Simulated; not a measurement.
Species: C23Si23H52 rod of 10 cages (charge 0, multiplicity 1).

Calculation: PBE-D3(BJ)/def2-SVP. No frequencies were computed at this level.

Input:
```yaml
crystal:
  periodic: [false, false, false]
  atoms:
    - { symbol: Si, position_ang: [1.672949, -0.556043, -0.515824] }
    - { symbol: C, position_ang: [0.549692, -1.634118, 0.619436] }
    - { symbol: C, position_ang: [0.540407, 0.572225, -1.595797] }
    - { symbol: C, position_ang: [2.67658, 0.540714, 0.576128] }
    - { symbol: Si, position_ang: [-0.59464, -2.720608, -0.507898] }
    - { symbol: Si, position_ang: [-0.58219, -0.522529, -2.705434] }
    - { symbol: Si, position_ang: [-0.554452, -0.548836, 1.656604] }
    - { symbol: Si, position_ang: [-0.549045, 1.628137, -0.516462] }
    - { symbol: Si, position_ang: [1.670374, 1.64621, -2.695754] }
    - { symbol: Si, position_ang: [1.636356, 1.654437, 1.697593] }
    - { symbol: Si, position_ang: [3.84547, 1.624346, -0.544238] }
    - { symbol: C, position_ang: [-1.6446, -1.597908, -1.593879] }
    - { symbol: C, position_ang: [-1.619443, 0.581622, 0.575656] }
    - { symbol: C, position_ang: [0.517292, 0.555132, 2.7744] }
    - { symbol: C, position_ang: [0.523118, 2.710251, 0.581904] }
    - { symbol: C, position_ang: [2.692337, 2.699275, -1.607472] }
    - { symbol: Si, position_ang: [-2.748823, -0.544877, -0.48188] }
    - { symbol: Si, position_ang: [1.634246, 3.813686, -0.495717] }
    - { symbol: C, position_ang: [-1.615096, -3.781765, 0.581791] }
    - { symbol: C, position_ang: [-1.665177, -1.590119, 2.758594] }
    - { symbol: C, position_ang: [2.699849, 2.716562, 2.76519] }
    - { symbol: C, position_ang: [4.885138, 2.72237, 0.582038] }
    - { symbol: Si, position_ang: [-2.722857, -2.68823, -2.690094] }
    - { symbol: Si, position_ang: [-2.722136, -2.721059, 1.667354] }
    - { symbol: Si, position_ang: [3.806793, 3.813074, -2.702732] }
    - { symbol: Si, position_ang: [3.841048, 3.826668, 1.682296] }
    - { symbol: C, position_ang: [-3.828304, -1.654728, 0.561467] }
    - { symbol: C, position_ang: [2.713621, 4.920052, 0.606911] }
    - { symbol: Si, position_ang: [-2.691009, -4.918668, -0.507688] }
    - { symbol: Si, position_ang: [5.977215, 3.837532, -0.534745] }
    - { symbol: C, position_ang: [-3.80369, -3.830995, -1.619773] }
    - { symbol: C, position_ang: [4.918533, 4.915105, -1.625263] }
    - { symbol: Si, position_ang: [-4.941805, -2.714736, -0.475921] }
    - { symbol: Si, position_ang: [3.818017, 5.974094, -0.509416] }
    - { symbol: C, position_ang: [-3.835851, -3.827124, 2.74323] }
    - { symbol: C, position_ang: [4.884157, 4.899466, 2.795631] }
    - { symbol: C, position_ang: [-3.794312, -6.020974, 0.624824] }
    - { symbol: C, position_ang: [7.104384, 4.92867, 0.593214] }
    - { symbol: Si, position_ang: [-4.894637, -4.88445, -2.659965] }
    - { symbol: Si, position_ang: [-4.860377, -4.923647, 1.639635] }
    - { symbol: Si, position_ang: [5.999629, 6.014144, 1.65895] }
    - { symbol: C, position_ang: [-5.987732, -3.79914, 0.554392] }
    - { symbol: C, position_ang: [4.884064, 7.085667, 0.563682] }
    - { symbol: Si, position_ang: [-4.867928, -7.109411, -0.472862] }
    - { symbol: C, position_ang: [-5.948745, -5.983242, -1.622014] }
    - { symbol: Si, position_ang: [-7.097225, -4.872671, -0.541176] }
    - { symbol: H, position_ang: [2.493024, -1.393958, -1.325537] }
    - { symbol: H, position_ang: [1.168334, -2.3065, 1.218844] }
    - { symbol: H, position_ang: [3.380432, -0.071285, 1.23705] }
    - { symbol: H, position_ang: [0.289329, -3.567902, -1.350142] }
    - { symbol: H, position_ang: [0.297032, -1.388208, -3.513679] }
    - { symbol: H, position_ang: [-1.391767, 0.311488, -3.539269] }
    - { symbol: H, position_ang: [-1.42941, 2.500908, -1.372182] }
    - { symbol: H, position_ang: [2.505954, 0.793389, -3.523638] }
    - { symbol: H, position_ang: [0.81492, 2.468357, -3.526898] }
    - { symbol: H, position_ang: [4.619586, 0.834567, -1.319286] }
    - { symbol: H, position_ang: [-2.285789, 1.152596, 1.206305] }
    - { symbol: H, position_ang: [-0.098087, 1.166013, 3.398362] }
    - { symbol: H, position_ang: [1.182398, -0.086882, 3.439397] }
    - { symbol: H, position_ang: [-0.092057, 3.381411, 1.247133] }
    - { symbol: H, position_ang: [-3.521964, 0.335294, -1.374125] }
    - { symbol: H, position_ang: [0.759563, 4.683538, -1.359617] }
    - { symbol: H, position_ang: [-0.962457, -4.460624, 1.233274] }
    - { symbol: H, position_ang: [-2.280251, -0.996431, 3.412452] }
    - { symbol: H, position_ang: [-0.997845, -2.246229, 3.370443] }
    - { symbol: H, position_ang: [2.077655, 3.372263, 3.411485] }
    - { symbol: H, position_ang: [3.372012, 2.072899, 3.456147] }
    - { symbol: H, position_ang: [5.52061, 2.054866, 1.232852] }
    - { symbol: H, position_ang: [-1.897871, -3.548128, -3.500573] }
    - { symbol: H, position_ang: [-3.579049, -1.90479, -3.504745] }
    - { symbol: H, position_ang: [4.657163, 3.000615, -3.546698] }
    - { symbol: H, position_ang: [2.983553, 4.648218, -3.525867] }
    - { symbol: H, position_ang: [-4.473217, -1.013646, 1.259603] }
    - { symbol: H, position_ang: [2.079854, 5.522073, 1.228875] }
    - { symbol: H, position_ang: [-1.86167, -5.759564, -1.347884] }
    - { symbol: H, position_ang: [6.838913, 2.963847, -1.338833] }
    - { symbol: H, position_ang: [5.581778, 5.520233, -2.214076] }
    - { symbol: H, position_ang: [-5.770554, -1.877851, -1.334226] }
    - { symbol: H, position_ang: [2.992748, 6.843952, -1.384801] }
    - { symbol: H, position_ang: [-4.435006, -3.191361, 3.382075] }
    - { symbol: H, position_ang: [-3.165058, -4.479254, 3.399498] }
    - { symbol: H, position_ang: [4.262174, 5.554974, 3.392934] }
    - { symbol: H, position_ang: [5.587204, 4.286466, 3.395017] }
    - { symbol: H, position_ang: [-3.182149, -6.632618, 1.221815] }
    - { symbol: H, position_ang: [7.746339, 4.292123, 1.20203] }
    - { symbol: H, position_ang: [7.736527, 5.546543, -0.032247] }
    - { symbol: H, position_ang: [-4.076824, -5.73164, -3.536246] }
    - { symbol: H, position_ang: [-5.740068, -4.064308, -3.50004] }
    - { symbol: H, position_ang: [-5.722675, -5.726848, 2.495092] }
    - { symbol: H, position_ang: [6.818358, 6.856008, 2.522528] }
    - { symbol: H, position_ang: [-6.621384, -3.180828, 1.208154] }
    - { symbol: H, position_ang: [4.277272, 7.713406, 1.225055] }
    - { symbol: H, position_ang: [5.528299, 7.738065, -0.052952] }
    - { symbol: H, position_ang: [-4.047201, -7.874778, -1.335535] }
    - { symbol: H, position_ang: [-5.757903, -7.91123, 0.343381] }
    - { symbol: H, position_ang: [-6.629912, -6.636643, -2.23091] }
    - { symbol: H, position_ang: [-7.938091, -4.043409, -1.378269] }
    - { symbol: H, position_ang: [-7.935296, -5.727847, 0.307462] }
basis:
  gaussian: { orbitals: def2-svp }
hamiltonian:
  xc: pbe
  dispersion: d3bj
relax:
  max_steps: 150
  f_tol: 0.02
scf:
  lower_state_search: "off"
```

Output:

```
[...]
these checks for a lower state are left out or cut short: stability, starts, cluster_reference, orbital_swaps, neighbouring_geometries, increment
11158 factors; their error is unknown
mean field evaluation 1: about -205574.9410 eV, gradient 2.3e2 eV
mean field evaluation 2: about -205297.6556 eV, gradient 3.7e2 eV
mean field evaluation 4: about -205697.8652 eV, gradient 3.0e1 eV
mean field evaluation 8: about -205700.3320 eV, gradient 7.5e-1 eV
mean field evaluation 16: about -205699.4863 eV, gradient 7.7e-2 eV
mean field -205699.48629326 eV, -7559.3166931576 hartree, gradient 3.5e-6 eV, S^2 0.000000; 0 other end points of the search recorded, 0 dependent functions left out
reference -205699.48640880 eV, -7559.3166974038 hartree; 256, 256 occupied and 740, 740 virtual orbitals, 11158 factors
relax step   1: F+E_penalty+E_count = -205706.71707923 eV  Δ(F+E_penalty+E_count) = +0.000e0 eV  max|allowed force component| = 2.929e0 eV/Å  Δτ_max = 0.0000 Å  (26 SCF iters, accepted)
these checks for a lower state are left out or cut short: stability, starts, cluster_reference, orbital_swaps, neighbouring_geometries, increment
11158 factors; their error is unknown
mean field evaluation 32: about -205702.5387 eV, gradient 5.8e-1 eV
mean field -205701.70371926 eV, -7559.3981820603 hartree, gradient 3.4e-6 eV, S^2 0.000000; 0 other end points of the search recorded, 0 dependent functions left out
reference -205701.70383537 eV, -7559.3981863272 hartree; 256, 256 occupied and 740, 740 virtual orbitals, 11158 factors
relax step   2: F+E_penalty+E_count = -205708.82925196 eV  Δ(F+E_penalty+E_count) = -2.112e0 eV  max|allowed force component| = 9.549e-1 eV/Å  Δτ_max = 0.1942 Å  (21 SCF iters, accepted)
these checks for a lower state are left out or cut short: stability, starts, cluster_reference, orbital_swaps, neighbouring_geometries, increment
11158 factors; their error is unknown
mean field -205702.12069669 eV, -7559.4135056982 hartree, gradient 2.2e-6 eV, S^2 0.000000; 0 other end points of the search recorded, 0 dependent functions left out
reference -205702.12081361 eV, -7559.4135099949 hartree; 256, 256 occupied and 740, 740 virtual orbitals, 11158 factors
relax step   3: F+E_penalty+E_count = -205709.20307828 eV  Δ(F+E_penalty+E_count) = -3.738e-1 eV  max|allowed force component| = 6.279e-2 eV/Å  Δτ_max = 0.0763 Å  (20 SCF iters, accepted)
these checks for a lower state are left out or cut short: stability, starts, cluster_reference, orbital_swaps, neighbouring_geometries, increment
11158 factors; their error is unknown
mean field -205702.12297705 eV, -7559.4135895000 hartree, gradient 1.8e-6 eV, S^2 0.000000; 0 other end points of the search recorded, 0 dependent functions left out
reference -205702.12309398 eV, -7559.4135937970 hartree; 256, 256 occupied and 740, 740 virtual orbitals, 11158 factors
relax step   4: F+E_penalty+E_count = -205709.20584113 eV  Δ(F+E_penalty+E_count) = -2.763e-3 eV  max|allowed force component| = 1.286e-2 eV/Å  Δτ_max = 0.0175 Å  (21 SCF iters, accepted)
Total energy: -205709.20595806 eV, -7559.6738842510 hartree
Atom 0 at     1.648632    -0.538331    -0.469828 Å, force    -0.000372     0.002837    -0.003884 eV/Å
Atom 1 at     0.523742    -1.627908     0.605336 Å, force    -0.002945    -0.003011     0.003098 eV/Å
Atom 2 at     0.551729     0.553553    -1.582833 Å, force     0.004591     0.000305    -0.001219 eV/Å
Atom 3 at     2.739169     0.589474     0.598897 Å, force     0.004556     0.001634     0.001319 eV/Å
Atom 4 at    -0.563019    -2.749590    -0.473636 Å, force     0.002331     0.005818    -0.006167 eV/Å
Atom 5 at    -0.547140    -0.549765    -2.669282 Å, force     0.002739     0.004362    -0.001088 eV/Å
Atom 6 at    -0.554094    -0.550487     1.745911 Å, force     0.001392     0.002484     0.001749 eV/Å
Atom 7 at    -0.541570     1.650968    -0.472244 Å, force     0.002957    -0.000340    -0.002154 eV/Å
Atom 8 at     1.653505     1.652190    -2.673459 Å, force    -0.010100    -0.008345    -0.001453 eV/Å
Atom 9 at     1.665838     1.671093     1.739353 Å, force    -0.001033    -0.000134    -0.002670 eV/Å
Atom 10 at     3.860266     1.675770    -0.484347 Å, force    -0.008672    -0.007760    -0.002279 eV/Å
Atom 11 at    -1.653971    -1.651355    -1.586558 Å, force    -0.001278    -0.003399     0.003303 eV/Å
Atom 12 at    -1.630540     0.526795     0.604002 Å, force    -0.004255    -0.002156     0.004049 eV/Å
Atom 13 at     0.556795     0.561601     2.803460 Å, force    -0.001320    -0.002438    -0.001517 eV/Å
Atom 14 at     0.584445     2.742597     0.596888 Å, force     0.001669     0.005678     0.003158 eV/Å
Atom 15 at     2.757521     2.761504    -1.599355 Å, force     0.011526     0.007377    -0.004379 eV/Å
Atom 16 at    -2.752212    -0.559177    -0.475211 Å, force     0.003890    -0.000567    -0.004901 eV/Å
Atom 17 at     1.669706     3.864133    -0.486546 Å, force    -0.008196    -0.009693    -0.002805 eV/Å
Atom 18 at    -1.692649    -3.842954     0.592834 Å, force    -0.003667    -0.002938     0.006293 eV/Å
Atom 19 at    -1.668799    -1.662974     2.801168 Å, force     0.001666     0.000012    -0.005254 eV/Å
Atom 20 at     2.780545     2.788520     2.786711 Å, force    -0.000408     0.001116     0.001389 eV/Å
Atom 21 at     4.957475     2.805415     0.576065 Å, force     0.003641     0.004150     0.000627 eV/Å
Atom 22 at    -2.751368    -2.747512    -2.680901 Å, force     0.002540     0.000234     0.002936 eV/Å
Atom 23 at    -2.774816    -2.769718     1.733800 Å, force     0.001257     0.002167    -0.002749 eV/Å
Atom 24 at     3.850976     3.855417    -2.703107 Å, force    -0.012760    -0.012858     0.003328 eV/Å
Atom 25 at     3.886270     3.894746     1.714990 Å, force    -0.005071    -0.004752    -0.002585 eV/Å
Atom 26 at    -3.846836    -1.688580     0.590503 Å, force    -0.002660    -0.002865     0.008392 eV/Å
Atom 27 at     2.797275     4.963680     0.573522 Å, force     0.002917     0.004239     0.002100 eV/Å
Atom 28 at    -2.773675    -4.961003    -0.494822 Å, force     0.001503     0.004388    -0.008305 eV/Å
Atom 29 at     6.081618     3.885232    -0.512395 Å, force    -0.001433    -0.006366     0.001848 eV/Å
Atom 30 at    -3.860951    -3.858642    -1.609419 Å, force    -0.002913    -0.002874    -0.001168 eV/Å
Atom 31 at     4.944013     4.949759    -1.604488 Å, force     0.003801     0.004078    -0.002883 eV/Å
Atom 32 at    -4.964601    -2.770614    -0.496537 Å, force     0.002400    -0.002436    -0.010303 eV/Å
Atom 33 at     3.876789     6.087770    -0.515286 Å, force    -0.004640    -0.002890     0.002120 eV/Å
Atom 34 at    -3.894464    -3.887023     2.778082 Å, force     0.003362    -0.000568     0.001917 eV/Å
Atom 35 at     5.001515     5.012235     2.766470 Å, force     0.001977     0.004305    -0.000298 eV/Å
Atom 36 at    -3.906902    -6.065613     0.562831 Å, force    -0.000991    -0.001660     0.001969 eV/Å
Atom 37 at     7.162324     4.998678     0.579493 Å, force     0.002819     0.004098    -0.000557 eV/Å
Atom 38 at    -4.949869    -4.948063    -2.720990 Å, force     0.006383     0.010425     0.003525 eV/Å
Atom 39 at    -4.991640    -4.987344     1.693987 Å, force     0.002363     0.005938    -0.001937 eV/Å
Atom 40 at     6.105570     6.117011     1.688908 Å, force    -0.000431    -0.000310     0.004187 eV/Å
Atom 41 at    -6.069439    -3.904504     0.560341 Å, force    -0.001965     0.000605     0.004504 eV/Å
Atom 42 at     4.987721     7.171171     0.576300 Å, force     0.003655     0.003226     0.000411 eV/Å
Atom 43 at    -4.974169    -7.178789    -0.542629 Å, force    -0.000546    -0.000138    -0.010339 eV/Å
Atom 44 at    -6.048818    -6.048812    -1.627916 Å, force    -0.001307    -0.003856     0.006236 eV/Å
Atom 45 at    -7.180818    -4.975353    -0.543590 Å, force    -0.001011     0.002418    -0.011848 eV/Å
Atom 46 at     2.517995    -1.413179    -1.341551 Å, force     0.001591    -0.000609     0.000518 eV/Å
Atom 47 at     1.174180    -2.280276     1.232760 Å, force     0.000201     0.001629     0.002579 eV/Å
Atom 48 at     3.392821    -0.058988     1.227051 Å, force     0.000373     0.000033     0.001605 eV/Å
Atom 49 at     0.308922    -3.621310    -1.345927 Å, force     0.001077    -0.000703     0.001390 eV/Å
Atom 50 at     0.318054    -1.415617    -3.551283 Å, force    -0.000055    -0.002248     0.000515 eV/Å
Atom 51 at    -1.407488     0.310113    -3.561829 Å, force    -0.002538     0.000832     0.002659 eV/Å
Atom 52 at    -1.416059     2.519008    -1.345866 Å, force    -0.000445     0.000521     0.002282 eV/Å
Atom 53 at     2.514307     0.782788    -3.556449 Å, force     0.002151    -0.000314    -0.000850 eV/Å
Atom 54 at     0.787805     2.507390    -3.565495 Å, force    -0.000716     0.002710     0.000894 eV/Å
Atom 55 at     4.725933     0.796492    -1.355949 Å, force     0.000908     0.000356    -0.000256 eV/Å
Atom 56 at    -2.282144     1.177447     1.231951 Å, force    -0.000675     0.001820     0.000563 eV/Å
Atom 57 at    -0.075499     1.194417     3.464465 Å, force    -0.000864     0.003084    -0.000389 eV/Å
Atom 58 at     1.190461    -0.069920     3.464385 Å, force     0.002544    -0.001332     0.000398 eV/Å
Atom 59 at    -0.064888     3.395816     1.224549 Å, force    -0.001511     0.001267     0.001056 eV/Å
Atom 60 at    -3.622408     0.313799    -1.347937 Å, force    -0.001705     0.000036     0.000422 eV/Å
Atom 61 at     0.789674     4.727820    -1.359406 Å, force     0.000762     0.000463    -0.000265 eV/Å
Atom 62 at    -1.044467    -4.497544     1.220298 Å, force    -0.000498     0.001859     0.002758 eV/Å
Atom 63 at    -2.303083    -1.031773     3.461799 Å, force    -0.002052     0.001216    -0.001634 eV/Å
Atom 64 at    -1.038462    -2.297469     3.462329 Å, force     0.001945    -0.003149     0.000957 eV/Å
Atom 65 at     2.150908     3.424775     3.447055 Å, force     0.000030     0.000883    -0.000333 eV/Å
Atom 66 at     3.417222     2.160718     3.448337 Å, force     0.001329    -0.000641     0.000263 eV/Å
Atom 67 at     5.602776     2.155295     1.211118 Å, force     0.000967     0.000523     0.000959 eV/Å
Atom 68 at    -1.886883    -3.607442    -3.569449 Å, force     0.001501    -0.001159     0.000556 eV/Å
Atom 69 at    -3.613600    -1.882126    -3.566437 Å, force     0.000459     0.001436     0.001077 eV/Å
Atom 70 at     4.704574     2.984822    -3.592634 Å, force     0.002118     0.001815     0.002353 eV/Å
Atom 71 at     2.978992     4.708217    -3.591974 Å, force     0.002576     0.002824     0.001032 eV/Å
Atom 72 at    -4.500915    -1.039856     1.217864 Å, force    -0.001529     0.000453     0.002118 eV/Å
Atom 73 at     2.145738     5.608970     1.207201 Å, force     0.001293     0.000706     0.000279 eV/Å
Atom 74 at    -1.897392    -5.830217    -1.365343 Å, force     0.000601    -0.001643     0.000376 eV/Å
Atom 75 at     6.950383     3.008394    -1.383558 Å, force     0.001609     0.000898    -0.000151 eV/Å
Atom 76 at     5.577301     5.582476    -2.267320 Å, force    -0.001373    -0.000224    -0.000171 eV/Å
Atom 77 at    -5.833213    -1.895636    -1.369139 Å, force    -0.000841     0.000291     0.002641 eV/Å
Atom 78 at     2.999845     6.953633    -1.389148 Å, force     0.000443     0.002643     0.000257 eV/Å
Atom 79 at    -4.533333    -3.259258     3.437218 Å, force    -0.003348    -0.000559    -0.000054 eV/Å
Atom 80 at    -3.268631    -4.524101     3.440802 Å, force     0.000318    -0.002202    -0.000164 eV/Å
Atom 81 at     4.367465     5.642482     3.427964 Å, force    -0.002121     0.000513    -0.001135 eV/Å
Atom 82 at     5.631407     4.379238     3.429372 Å, force     0.001808     0.000429    -0.002745 eV/Å
Atom 83 at    -3.260046    -6.713074     1.197740 Å, force    -0.001709    -0.001400     0.001029 eV/Å
Atom 84 at     7.827903     4.363685     1.204066 Å, force    -0.000429    -0.000607     0.000860 eV/Å
Atom 85 at     7.820666     5.619552    -0.066449 Å, force     0.001226    -0.000348    -0.003076 eV/Å
Atom 86 at    -4.079072    -5.802323    -3.608660 Å, force    -0.000683    -0.002989     0.000259 eV/Å
Atom 87 at    -5.806364    -4.076596    -3.605975 Å, force    -0.002018    -0.001709    -0.000805 eV/Å
Atom 88 at    -5.872001    -5.866338     2.551156 Å, force     0.000278    -0.001311     0.002561 eV/Å
Atom 89 at     6.982229     6.997268     2.549816 Å, force     0.001618    -0.000707    -0.000713 eV/Å
Atom 90 at    -6.718145    -3.258573     1.194984 Å, force    -0.001445    -0.000958    -0.000755 eV/Å
Atom 91 at     4.351776     7.837515     1.199118 Å, force    -0.001407    -0.001712     0.000527 eV/Å
Atom 92 at     5.608900     7.829035    -0.069919 Å, force     0.000187    -0.000495    -0.001852 eV/Å
Atom 93 at    -4.101931    -8.056886    -1.405766 Å, force    -0.000736     0.001036     0.000919 eV/Å
Atom 94 at    -5.845920    -8.076804     0.300700 Å, force    -0.000361    -0.001963     0.000231 eV/Å
Atom 95 at    -6.680124    -6.681673    -2.291068 Å, force    -0.000999    -0.000084     0.001325 eV/Å
Atom 96 at    -8.061792    -4.107138    -1.407895 Å, force     0.002596     0.000582     0.001539 eV/Å
Atom 97 at    -8.076780    -5.847339     0.301761 Å, force    -0.000416    -0.001331    -0.000126 eV/Å
Dipole moment:     0.293962     0.295105     1.524157 e Å
Checks for a lower state left out: stability, starts, cluster_reference, orbital_swaps, neighbouring_geometries, increment
```

Cost: roughly 16 core-minutes.
